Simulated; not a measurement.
Reaction (formal exchange of groups at the Se–Ga bond): `C[Se][Ga]([F])[F]` + `[BH2][AlH2]` → `C[Se][BH][AlH2]` + `[F][GaH][F]`

Calculated with an electronic-structure code (gas phase, PBE0-D4/def2-TZVP geometries, no zero-point term in ΔE). CCSD(T)/CBS adds triple-zeta CCSD(T) − MP2 to the extrapolated MP2 energy (def2 sets, frozen cores). This one scheme is used for every species. Functionals use def2-TZVPP. For Ga, Se outer-core shells are correlated without core-valence functions, which leaves a few kJ/mol of doubt a bond. Scalar relativity is left out up to krypton. One conformer a species, not always the lowest.

CCSD(T)/CBS gives -20.7 kJ/mol.

(1) Another level gave -16.4 kJ/mol. Which?
A. PBE-D4/def2-TZVPP
B. ωB97M-V/def2-TZVPP
C. r2SCAN-D4/def2-TZVPP
D. CCSD/def2-TZVPP

Largest T1 diagnostic among the species: 0.015.

Results:

(1) D. CCSD/def2-TZVPP -16.4, r2SCAN-D4 -25.2, PBE-D4 -30.9, ωB97M-V -20.5 kJ/mol.

In def2-TZVPP, CCSD(T) changes the Hartree–Fock value by −30.1 kJ/mol (the triples alone add −5.7 kJ/mol) and MP2 changes it by −32.2 kJ/mol. From PBE to PBE0 (25 % exact exchange), in def2-TZVPP and without D4, ΔE moves by +6.6 kJ/mol.

CCSD(T)/CBS has its own doubt, a few kJ/mol and more with outer-core shells, so smaller differences from it don't rank the levels.

Wall times of runs on species here (4 to 10 atoms): PBE-D4/def2-TZVPP single point (4 runs), 0.65 to 3 s each; PBE0-D4/def2-TZVP relaxation (4 runs), 3.6 to 47 s each. They ran on 2 to 4 threads of various Arm Neoverse and Intel Xeon processors. The hosts were shared with other jobs. The program was a development build.
